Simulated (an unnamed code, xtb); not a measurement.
**Relaxing a trial structure of CH6F2SiSn**

The starting geometry of this gas-phase singlet has its atoms placed at random.

```xyz
11

C    -1.2293    1.2048    2.0592
F    -0.9468   -0.1475   -1.7902
F    -0.0575    0.6885   -1.2718
Si   -0.0243   -0.0155    1.2775
Sn    1.8882   -1.5210   -0.7781
H    -0.0258   -1.3822    0.2833
H     0.3016   -1.2593    1.4791
H    -0.2616    0.2168   -0.2838
H     0.0435    0.0413   -2.0478
H     0.3841   -2.5213   -0.0229
H     0.3515    1.8972    1.0115
```

Task: One run relaxed it with r2SCAN-D4/def2-SVP. What is a likely outcome?

Result: It loosens into CH4F2SiSn + H2, which stay close as a complex. Distances that change by over a tenth: F2–F3 (1.33 → 2.30 Å), F3–H8 (1.11 → 2.54 Å), Si4–H7 (1.30 → 1.50 Å), Sn5–H6 (2.19 → 3.11 Å). Contacts that open: F3–H9 (1.02 → 1.41 Å), Si4–H6 (1.69 → 3.72 Å), Si4–H8 (1.60 → 2.46 Å), Sn5–H10 (1.96 → 3.29 Å). Contacts that close: C1–H8 (2.72 → 1.10 Å), C1–H11 (2.02 → 1.10 Å), F3–Sn5 (2.99 → 2.10 Å), Si4–Sn5 (3.19 → 2.64 Å), H6–H10 (1.25 → 0.76 Å).

The energy falls by 24.46 eV over 50 steps:

| step | E − E(last) (eV) |
| --- | --- |
| 1 | 24.457 |
| 6 | 6.929 |
| 12 | 2.174 |
| 17 | 0.123 |
| 23 | 0.014 |
| 28 | 0.010 |
| 34 | 0.008 |
| 39 | 0.005 |
| 45 | 0.001 |
| 50 | 0.000 |

Final geometry (Å):

```yaml
atoms:
  - { symbol: C, position_ang: [-0.2729, 1.5171, 1.2555] }
  - { symbol: F, position_ang: [-0.5574, -0.9372, -1.9765] }
  - { symbol: F, position_ang: [0.7599, 0.9300, -1.7283] }
  - { symbol: Si, position_ang: [0.3620, -0.0944, 1.3040] }
  - { symbol: Sn, position_ang: [1.5894, -0.8192, -0.9232] }
  - { symbol: H, position_ang: [-0.4998, -3.1132, -0.6868] }
  - { symbol: H, position_ang: [0.3462, -0.8054, 2.6243] }
  - { symbol: H, position_ang: [-0.2399, 2.0730, 0.3114] }
  - { symbol: H, position_ang: [-0.2798, 0.0272, -2.0257] }
  - { symbol: H, position_ang: [-0.0456, -3.6132, -0.3393] }
  - { symbol: H, position_ang: [-0.7384, 2.0370, 2.1007] }
```

From the same start GFN2-xTB ends elsewhere, in pieces: CH4Si + FHSn + FH.

From so rough a start the end depends on the optimiser's path, so another program may land elsewhere. No frequencies were run, so the end isn't proven a minimum. Atoms past krypton carry core potentials, without spin–orbit terms. Run with the unnamed code, 3.6 min on 2 threads of Arm Neoverse V2 (shared host).
